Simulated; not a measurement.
Question: Name a neutral molecule of C, N, O, Si and H with size of the dipole moment (B3LYP/def2-TZVPP) between 0.70 and 1.00 D and LUMO energy (B3LYP/def2-TZVPP) between -1.20 and -0.90 eV (PBE0-D4/def2-TZVP geometry).

Answer: `[SiH3]OC1=N[SiH2]1` (0.95 D, -1.02 eV); `[SiH3]C1=NCO1` (0.83 D, -0.95 eV); `C=C/N=C/O[SiH3]` (0.85 D, -0.98 eV); `N[C@H]1O[Si@@H]1[SiH3]` (0.94 D, -1.14 eV). Other molecules can fit too; these were computed, each in one conformer that needn't be the lowest.

B3LYP here is the variant with VWN-RPA as its local correlation; programs differ in this.

Wall time of a run on species here: PBE0-D4/def2-TZVP vibrational analysis, 3.1 min. It ran on 4 threads of Arm Neoverse V1. Shared host; development build.
